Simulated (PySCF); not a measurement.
Cost against size for one kind of job: PBE0-D3(BJ)/def2-SVP geometry optimisation, gas phase in PySCF; work: geometry optimisation from a GFN2-xTB start. Hardware: Arm Neoverse V1, one thread, no GPU (shared host). Times come from a shared host and carry two figures at best.

```
           species (SMILES)  atoms  electrons  basis functions  SCF cycles  gradient evaluations  wall time
                     FP(F)P      6         50               74          51                     8       13 s
  [H][Sn]([CH3])([CH3])[Cl]     11         86              107          48                     8       41 s
    C[Si@@H](O)[SiH2][SiH3]     15         66              132          55                     9       62 s
               O=COc1ccccn1     14         64              151         129                    18    3.2 min
             O=C(O)c1ccncc1     14         64              151          73                    10          ?
               O=COc1cccnc1     14         64              151          69                    10    1.7 min
               O=COc1ccncc1     14         64              151          56                     8          ?
C[NH][Al]([CH3])[CH2][SiH3]     18         64              152         137                    21    3.9 min
            CS[Si@@H]1CCCN1     18         72              161          52                     8    2.2 min
     CCC[SiH]([SiH3])[SiH3]     20         74              166          46                     8    1.8 min
     C[O+](CC(F)F)CC(F)(F)F     19         90              194          79                    12    4.2 min
```

Question: Estimate the withheld figures.

Answer: `O=C(O)c1ccncc1`: 97 s; `O=COc1ccncc1`: 76 s.

Question: With all rows, how does the wall time grow with the number of basis functions N?

Answer: A straight line through log(time) against log(N) has slope 3.0 between N = 74 and 194, and the rows scatter about it by a factor of about 1.4 (standard error of the fit). This is a fit to these rows, whose iteration counts differ, not the method's formal scaling.
